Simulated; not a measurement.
A set of 12 reactions (hydrolysis), with CCSD(T)/CBS values in kJ/mol:

| reaction | ΔE |
| --- | --- |
| `[CH3][AlH][GeH3]` + H₂O → `[CH3][AlH][OH]` + GeH₄ | -113.2 |
| `C#CCBCC` + H₂O → `CCBO` + `C#CC` | -132.4 |
| `[SiH3][N]([SiH3])[GeH]` + H₂O → `[OH][GeH]` + `[SiH3]N[SiH3]` | 6.7 |
| `FC(F)(F)COBCl` + H₂O → `OCC(F)(F)F` + `OBCl` | -6.6 |
| `FCO[SiH3]` + H₂O → `OCO[SiH3]` + H–F | 6.9 |
| `CB(N)[SiH2]O` + H₂O → `CB(N)O` + `O[SiH3]` | -135.3 |
| `[F][Zr]12345678([Cl])([C@H]9[C@@H]1[C@@H]2[C@@H]3[C@H]94)[C@H]1[C@@H]5[C@@H]6[C@@H]7[C@H]18` + H₂O → `[OH][Zr]12345678([F])([C@H]9[C@@H]1[C@@H]2[C@@H]3[C@H]94)[C@H]1[C@@H]5[C@@H]6[C@@H]7[C@H]18` + HCl | 63.7 |
| `FC[SiH2]BS` + H₂O → `OBS` + `FC[SiH3]` | -126.4 |
| `F[SiH](S)[GeH3]` + H₂O → `O[SiH](F)S` + GeH₄ | -99.1 |
| `BC1CC1` + H₂O → `OC1CC1` + BH₃ | 121.1 |
| `B[Si](O)(O)F` + H₂O → `O[Si](O)(O)F` + BH₃ | -137.8 |
| `[CH3][Mg][F]` + H₂O → `[CH3][Mg][OH]` + H–F | 59.8 |

Isolated molecules relaxed with PBE0-D4/def2-TZVP; ΔE leaves out vibrations. CCSD(T)/CBS is the MP2 limit (def2-TZVPP, def2-QZVPP) plus CCSD(T) − MP2 in def2-TZVPP, frozen cores. This one scheme is used for every species. DFT in def2-TZVPP. B3LYP here is the variant with VWN-RPA as its local correlation; programs differ in this. def2 core potentials past Kr. For Ge, Mg, Zr outer-core shells are correlated without core-valence functions, which leaves a few kJ/mol of doubt a bond. Scalar relativity is left out up to krypton. Each species was taken in one conformer, which may not be the lowest.

Problem. Give the mean, mean absolute and largest difference (level minus CCSD(T)/CBS, kJ/mol) for: PBE-D4, r2SCAN-D4, PBE0-D4, B3LYP-D4, ωB97X-V, PBE, r2SCAN, PBE0, MP2/def2-TZVPP, CCSD(T)/def2-TZVPP, HF/def2-QZVPP, SCS-MP2/def2-QZVPP, HF/CBS(def2), CCSD/CBS(def2). (Estimate.)

Solution. The calculation gave: 
```csv
level,mean,mean absolute,largest
PBE-D4,3.9,7.9,20.4
r2SCAN-D4,-3.8,5.3,-11.6
PBE0-D4,2.0,4.5,9.6
B3LYP-D4,-4.0,5.7,-9.3
ωB97X-V,-5.3,7.0,-15.0
PBE,0.7,8.8,19.6
r2SCAN,-4.8,6.4,-13.8
PBE0,-1.0,5.7,-13.1
MP2/def2-TZVPP,-3.0,4.8,-10.2
CCSD(T)/def2-TZVPP,-3.2,3.3,-6.0
HF/def2-QZVPP,-17.4,20.1,-32.7
SCS-MP2/def2-QZVPP,-4.8,5.4,-11.8
HF/CBS(def2),-17.4,20.1,-32.7
CCSD/CBS(def2),-2.0,2.2,-3.7
```

The largest T1 diagnostic in the set is 0.016, for `[OH][GeH]` (customary mark 0.02).

CCSD(T)/CBS is a level of theory with its own doubt, and the functionals carry their triple-zeta basis error, so these figures describe this set and don't rank the functionals.

Wall-clock times of runs on species here (2 to 24 atoms): PBE-D4/def2-TZVPP single point (34 runs), 0.2 to 16 s each on 2 to 11 threads, plus one NVIDIA H100 GPU for 3 of the runs; r2SCAN-D4/def2-TZVPP single point (34 runs), 0.45 to 16 s each on 2 to 11 threads, plus one NVIDIA H100 GPU for 3 of the runs; MP2/def2-QZVPP single point (23 runs), 3.4 to 96 s each on 2 to 11 threads, plus one NVIDIA H100 GPU for 3 of the runs; PBE0-D4/def2-TZVP vibrational analysis (27 runs), 0.8 s to 4 min each on 2 to 4 threads. They ran on various AMD EPYC, Arm Neoverse and Intel Xeon processors (where recorded). Some hosts and some GPUs were shared, so the times are rough. The program was a development build.
